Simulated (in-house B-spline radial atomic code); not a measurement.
Spin-orbit splittings of orbital energies (j = l + 1/2 less j = l - 1/2) and ratios of mean radii (lower j over upper j) along the 53-electron series, configuration [Kr] 4d10 4f7. Computed with a B-spline radial code for spherical atoms: Dirac-Hartree-Fock, average of the configuration, finite nuclei.

| ion | Z | splitting of 4f (eV) | radius ratio of 4f | splitting of 4p (eV) | radius ratio of 4p | splitting of 4d (eV) | radius ratio of 4d |
| --- | --- | --- | --- | --- | --- | --- | --- |
| Bi30+ | 83 | 7.1428 | 0.99004 | 144.34 | 0.92891 | 28.457 | 0.97839 |
| Po31+ | 84 | 7.7424 | 0.98981 | 154.51 | 0.92718 | 30.437 | 0.97795 |
| At32+ | 85 | 8.3765 | 0.98958 | 165.27 | 0.9254 | 32.519 | 0.9775 |
| Rn33+ | 86 | 9.0466 | 0.98935 | 176.64 | 0.92357 | 34.706 | 0.97705 |
| Fr34+ | 87 | ? | ? | ? | ? | ? | ? |
| Ra35+ | 88 | 10.499 | 0.98886 | 201.37 | 0.91979 | 39.411 | 0.97612 |
| Ac36+ | 89 | ? | ? | ? | ? | ? | ? |
| Th37+ | 90 | 12.111 | 0.98835 | 228.96 | 0.91582 | 44.581 | 0.97515 |
| Pa38+ | 91 | 12.98 | 0.98808 | 243.92 | 0.91376 | 47.35 | 0.97465 |

(1) Fill in the row of Fr34+.

(2) Fill in the row of Ac36+.

(3) With what power of Z does the column «splitting of 4d (eV)» change over this range?

Answers

(1) splitting of 4f (eV): 9.7537; radius ratio of 4f: 0.9891; splitting of 4p (eV): 188.67; radius ratio of 4p: 0.92171; splitting of 4d (eV): 37.002; radius ratio of 4d: 0.97659.

(2) splitting of 4f (eV): 11.285; radius ratio of 4f: 0.9886; splitting of 4p (eV): 214.8; radius ratio of 4p: 0.91783; splitting of 4d (eV): 41.935; radius ratio of 4d: 0.97564.

(3) A fit of the logarithm of its size against log Z from Z = 83 to 91 has slope 5.53. An unscreened hydrogenic electron would give 4 at low Z; screening and relativity both raise the apparent power.

Cost: 9 timed runs behind this took 0.79 to 1 s of wall time each (median 0.96 s), on one thread (processor not recorded).
